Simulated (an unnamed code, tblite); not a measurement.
Removing an electron: Mo(CH)(OtBu)3 (C₁₃H₂₈MoO₃). The state is a singlet with charge 0. Geometry: PBE-D4/def2-SVP. The unnamed code, gas phase; energy differences of separate SCF runs; the oxidised species was run as a doublet alone.

```xyz
45

Mo   -0.204    0.148   -0.152
C     0.929   -0.805    0.774
H     1.645   -1.408    1.359
O    -1.916   -0.214    0.543
C    -2.511   -1.033    1.572
C    -1.926   -0.623    2.929
C    -4.017   -0.748    1.508
C    -2.211   -2.505    1.263
H    -2.378   -1.214    3.752
H    -0.830   -0.787    2.935
H    -2.120    0.452    3.123
H    -4.213    0.327    1.690
H    -4.565   -1.340    2.269
H    -4.416   -1.008    0.507
H    -1.115   -2.676    1.260
H    -2.610   -2.778    0.265
H    -2.671   -3.173    2.019
O    -0.038   -0.400   -1.945
C     0.769   -1.307   -2.726
C     0.593   -2.729   -2.181
C     0.242   -1.195   -4.163
C     2.233   -0.857   -2.636
H     1.188   -3.456   -2.770
H     0.923   -2.775   -1.124
H    -0.474   -3.030   -2.227
H    -0.828   -1.482   -4.203
H     0.811   -1.859   -4.846
H     0.335   -0.153   -4.527
H     2.580   -0.901   -1.584
H     2.337    0.187   -2.995
H     2.889   -1.506   -3.252
O     0.288    1.950    0.083
C     1.291    2.709    0.793
C     1.129    2.450    2.296
C     2.678    2.276    0.303
C     1.016    4.179    0.451
H     1.866    3.036    2.882
H     0.111    2.734    2.629
H     1.280    1.373    2.513
H     2.835    1.199    0.514
H     3.477    2.856    0.807
H     2.766    2.434   -0.791
H    -0.006    4.464    0.771
H     1.093    4.340   -0.643
H     1.743    4.846    0.957
```

In the def2 sets Mo takes a core potential; there is no spin–orbit coupling. The xTB rows come from tblite. Single mean-field runs in def2-TZVP are fitted with def2-universal-jkfit. HOMO above LUMO, or a gap near zero within one spin, warns that the state may not be the lowest or that an electron is smeared out.

| level | −HOMO (eV) | vertical IE (eV) | −LUMO (eV) | HOMO–LUMO gap (eV) | remarks |
| --- | --- | --- | --- | --- | --- |
| GFN1-xTB | 10.32 | 12.83 | 6.60 | 3.72 | – |
| GFN2-xTB | 8.11 | 11.06 | 5.29 | 2.82 | – |
| PBE-D4/def2-TZVP | 5.55 | 7.99 | 1.54 | 4.01 | gap within one spin near zero (+1 doublet), restricted SCF unstable in HF (singlet) |
| BLYP-D4/def2-TZVP | 5.38 | 7.91 | 1.41 | 3.96 | gap within one spin near zero (+1 doublet), restricted SCF unstable in HF (singlet) |
| PBE0-D4/def2-TZVP | 6.79 | 8.29 | 0.72 | 6.07 | restricted SCF unstable in HF (singlet) |

Relaxing the oxidised species (PBE-D4/def2-SVP) changes its energy by -0.51 eV at PBE-D4/def2-TZVP, so the adiabatic ionisation energy to this nearest minimum is 7.48 eV. At PBE0-D4/def2-TZVP it is 7.69 eV.    Raw xTB energy differences between charge states are shifted by several eV; the methods need an empirical correction for them.

Wall time of the runs with 45 atoms in the input: PBE-D4/def2-TZVP single point in the unnamed code (3 runs), 10 to 13 s each on one NVIDIA H100 GPU, with 2 threads; BLYP-D4/def2-TZVP single point in the unnamed code (2 runs), 11 to 15 s each on one NVIDIA H100 GPU, with 2 threads; PBE0-D4/def2-TZVP single point in the unnamed code (2 runs), 16 to 19 s each on one NVIDIA H100 GPU, with 2 threads. They ran on 2 threads of AMD EPYC 7R13, plus one NVIDIA H100 GPU. Each time covers all that its run computed. The hosts and some GPUs were shared with other jobs. The unnamed code was a development build.
